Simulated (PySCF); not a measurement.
HO3W, charge +1, singlet, at a GFN2-xTB geometry (such geometries of metal compounds can be far from the true shape) (the multiplicity is a formal guess) (core potentials on W); M062X/def2-SVP, IEF-PCM(chloroform) run with PySCF.

PySCF was given this input:
```python
from pyscf import gto, scf, dft, solvent

mol = gto.Mole()
mol.atom = '''
    W     0.074009    0.072656    0.097641
    O     1.383395   -0.652775   -0.783605
    O    -0.725361   -1.074374    1.128497
    O    -1.122105    0.892005   -1.040831
    H    -1.764103    1.304607   -1.657882
'''
mol.basis = 'def2-svp'
mol.ecp = {'W': 'def2-svp'}
mol.charge = 1
mol.spin = 0
mol.verbose = 3
mol.build()

mf = dft.RKS(mol)
mf.xc = 'm062x'
mf = mf.PCM()
mf.with_solvent.method = 'IEF-PCM'
mf.with_solvent.eps = 4.7113
mf.with_solvent.lebedev_order = 11
mf.kernel()
mf.analyze()
```

Task: Predict the main parts of the log of this PySCF run.

Result: 
```
WARN: PCM is an experimental feature. It is still in testing.
Features and APIs may be changed in the future.

converged SCF energy = -292.806942814217
**** MO energy ****
MO #1   energy= -19.770539927749   occ= 2
MO #2   energy= -19.7697850056446  occ= 2
MO #3   energy= -19.7697349933202  occ= 2
MO #4   energy= -3.35016598472587  occ= 2
MO #5   energy= -1.96822855357448  occ= 2
MO #6   energy= -1.96348730592977  occ= 2
MO #7   energy= -1.95500841874021  occ= 2
MO #8   energy= -1.1916402446      occ= 2
MO #9   energy= -1.13153187476726  occ= 2
MO #10  energy= -1.11331047240918  occ= 2
MO #11  energy= -0.734231405330231 occ= 2
MO #12  energy= -0.605487950180966 occ= 2
MO #13  energy= -0.596841475124243 occ= 2
MO #14  energy= -0.574194604287084 occ= 2
MO #15  energy= -0.57232488292322  occ= 2
MO #16  energy= -0.52041605886843  occ= 2
MO #17  energy= -0.505159380455489 occ= 2
MO #18  energy= -0.502380741194618 occ= 2
MO #19  energy= -0.482035622640801 occ= 2
MO #20  energy= -0.222416030643735 occ= 0
MO #21  energy= -0.158944018631583 occ= 0
MO #22  energy= -0.13564788686859  occ= 0
MO #23  energy= -0.0709102465929199 occ= 0
MO #24  energy= -0.0389016011424639 occ= 0
MO #25  energy= -0.0291029579973913 occ= 0
MO #26  energy= 0.00671803118782756 occ= 0
MO #27  energy= 0.026303555605054  occ= 0

WARN: System has nonzero charge 1; the dipole moment is origin-dependent.
Location of origin: [0. 0. 0.]

Dipole moment(X, Y, Z, Debye): -1.09829,  5.91968,  0.09643
```
